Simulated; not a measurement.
All-electron atom: Ir4+ in [Xe] 4f14 5d4 6p1 (not the ground configuration). All-electron calculation, non-relativistic Kohn-Sham, PBE, spin-polarised, spherical densities, point nucleus; open shells are filled with parallel spins first (spin-orbit coupling, left out, can overturn this in heavy ions); relativity is left out, which matters for an element this heavy. Program: a radial shooting solver on a logarithmic mesh with Libxc functionals.

Radial electron density D(r) = 4 pi r^2 rho(r):

```
   r/bohr * D(r) (the largest magnitude, 138, reaches the edge; | marks zero)
 0.001387 |  *
 0.001615 |  *
 0.001865 |   *
 0.002171 |     *
 0.002527 |      *
 0.002942 |        *
 0.003398 |          *
 0.003956 |             *
 0.004605 |                *
 0.005361 |                    *
 0.006191 |                       *
 0.007208 |                           *
 0.008391 |                               *
 0.009768 |                                  *
  0.01128 |                                     *
  0.01313 |                                      *
  0.01529 |                                      *
   0.0178 |                                      *
  0.02072 |                                    *
  0.02393 |                                   *
  0.02786 |                                   *
  0.03243 |                                     *
  0.03776 |                                          *
   0.0436 |                                               *
  0.05076 |                                                    *
  0.05909 |                                                      *
  0.06879 |                                                     *
  0.07945 |                                                 *
  0.09249 |                                             *
   0.1077 |                                            *
   0.1254 |                                              *
   0.1448 |                                                  *
   0.1685 |                                                 *
   0.1962 |                                           *
   0.2284 |                                   *
   0.2638 |                            *
   0.3071 |                            *
   0.3575 |                               *
   0.4162 |                                *
   0.4845 |                            *
   0.5595 |                     *
   0.6514 |              *
   0.7583 |         *
   0.8828 |       *
     1.02 |      *
    1.187 |    *
    1.382 |   *
    1.609 | *
    1.858 |*
    2.163 |*
    2.518 *
    2.931 *
    3.385 *
    3.941 *
    4.588 *
    5.341 *
    6.168 *
    7.181 *
```

D(r) has 4 maxima, at r = 0.0146, 0.0605, 0.156, 0.403 bohr, and minima at 0.0257, 0.104, 0.288 bohr, inside which lie 1.95, 11.43, 30.39 electrons.

The run behind this took 0.32 s of wall time on one thread (processor not recorded).
